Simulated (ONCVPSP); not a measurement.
Debugging a pseudopotential input (uranium (U), ONCVPSP 4.0.1)

Command:

```bash
oncvpspr.x < U.dat > U.out
```

Input:

```
# ATOM AND REFERENCE CONFIGURATION
# atsym  z   nc   nv     iexc    psfile
  U 92.00   13    6  -116133      upf
#
#   n    l    f
    1    0    2.00
    2    0    2.00
    2    1    6.00
    3    0    2.00
    3    1    6.00
    3    2   10.00
    4    0    2.00
    4    1    6.00
    4    2   10.00
    4    3   14.00
    5    0    2.00
    5    1    6.00
    5    2   10.00
    5    3    3.00
    6    0    2.00
    6    1    6.00
    6    2    1.00
    7    0    1.75
    7    1   15.00
#
# PSEUDOPOTENTIAL AND OPTIMIZATION
# lmax
    3
#
#   l,   rc,      ep,       ncon, nbas, qcut
    0    2.70    0.00    3    6    3.60
    1    2.55    0.00    3    7    6.50
    2    3.00    0.00    4    7    2.80
    3    1.80    0.00    4    9   10.60
#
# LOCAL POTENTIAL
# lloc, lpopt,  rc(5),   dvloc0
    4    5    1.65    1.00
#
# VANDERBILT-KLEINMAN-BYLANDER PROJECTORs
# l, nproj, debl
    0    2    1.60
    1    2    2.40
    2    2    2.30
    3    2    0.90
#
# MODEL CORE CHARGE
# icmod, fcfact, rcfact
    0    0.00    0.00
#
# LOG DERIVATIVE ANALYSIS
# epsh1, epsh2, depsh
   -3.00    5.00    0.02
#
# OUTPUT GRID
# rlmax, drl
    6.00    0.01
#
# TEST CONFIGURATIONS
# ncnf
    4
# nvcnf
#   n    l    f
    6
    5    3    3.00
    6    0    2.00
    6    1    6.00
    6    2    1.00
    7    0    2.00
    7    1    0.00
#
    6
    5    3    3.00
    6    0    2.00
    6    1    6.00
    6    2    1.00
    7    0    1.00
    7    1    0.00
#
    6
    5    3    3.00
    6    0    2.00
    6    1    6.00
    6    2    1.00
    7    0    0.00
    7    1    0.00
#
    6
    5    3    3.00
    6    0    2.00
    6    1    6.00
    6    2    1.50
    7    0    1.50
    7    1    0.00
#
```

This is an input that runs to its end, with one change: occupation of the last valence shell set to 15.00. The unchanged file is no sound one. Note: no bound ghost flagged; GHOST(+) flagged for s at 18.0 eV, p3/2 at 110.1 eV.

Task: How does the run end?

Result: The program refuses the input: "test_data: reference configuration is negative ion".

```
ONCVPSP  (Optimized Norm-Conservinng Vanderbilt PSeudopotential)
relativistic version 4.0.1

test_data: reference configuration is negative ion
ERROR: test_data found   1 ERROR; stopping
```
